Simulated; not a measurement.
At37+, configuration [Kr] 4d10 4f2. Calculated with a radial shooting solver on a logarithmic mesh with Libxc functionals: Dirac Kohn-Sham, PBE, spin-unpolarised, spherical densities, point nucleus; open shells are shared between the two j in proportion to 2j + 1.

Normalised radial functions P(r) = r R(r) (large component), r in bohr:

r	4d5/2
0.001759	0.0001
0.002521	0.0004
0.003613	0.0010
0.005179	0.0028
0.007483	0.0077
0.01073	0.0201
0.01537	0.0510
0.02204	0.1223
0.03184	0.2759
0.04563	0.5455
0.06541	0.9122
0.09375	1.1694
0.1355	0.8634
0.1942	-0.2701
0.2783	-1.5745
0.3989	-1.7883
0.5763	-0.8757
0.826	-0.1700
1.184	-0.0092

4d5/2: eigenvalue -1790.5 eV, 1 radial node at r = 0.181 bohr, <r> = 0.367 bohr, 90 % of the charge inside 0.537 bohr.

Timing: the calculation behind this took 0.16 s of wall time on one thread (processor not recorded).
